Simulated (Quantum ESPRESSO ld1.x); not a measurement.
Lu4+, configuration [Kr] 4d10 4f13 5s1 5p6 5f1 (not the ground configuration). All-electron calculation, scalar-relativistic Kohn-Sham, LDA (Slater exchange, Perdew-Wang correlation), spin-polarised, spherical densities, point nucleus; open shells are filled with parallel spins first. Program: ld1.x of Quantum ESPRESSO 7.5.

Normalised radial functions P(r) = r R(r), r in bohr:

| r | 4f up | 5d down |
|---|---|---|
| 0.003793 | 0.0000 | 0.0002 |
| 0.006032 | 0.0000 | 0.0006 |
| 0.009517 | 0.0001 | 0.0020 |
| 0.01514 | 0.0003 | 0.0068 |
| 0.02388 | 0.0015 | 0.0210 |
| 0.03768 | 0.0072 | 0.0581 |
| 0.05992 | 0.0319 | 0.1371 |
| 0.09454 | 0.1176 | 0.2378 |
| 0.1492 | 0.3480 | 0.2334 |
| 0.2372 | 0.7761 | -0.0515 |
| 0.3743 | 1.1720 | -0.3828 |
| 0.5953 | 1.1560 | -0.1638 |
| 0.9392 | 0.7580 | 0.5049 |
| 1.482 | 0.3227 | 0.8544 |
| 2.357 | 0.0722 | 0.5448 |
| 3.718 | 0.0061 | 0.1304 |
| 5.867 | 0.0001 | 0.0075 |
| 9.331 | 0.0000 | 0.0000 |

4f up: eigenvalue -68.555 eV, 0 radial nodes, <r> = 0.673 bohr, 90 % of the charge inside 1.13 bohr. 5d down (empty): eigenvalue -44.353 eV, 2 radial nodes at r = 0.223, 0.673 bohr, <r> = 1.73 bohr, 90 % of the charge inside 2.56 bohr.

The calculation behind this needed 2 s of wall time on one thread (processor not recorded).
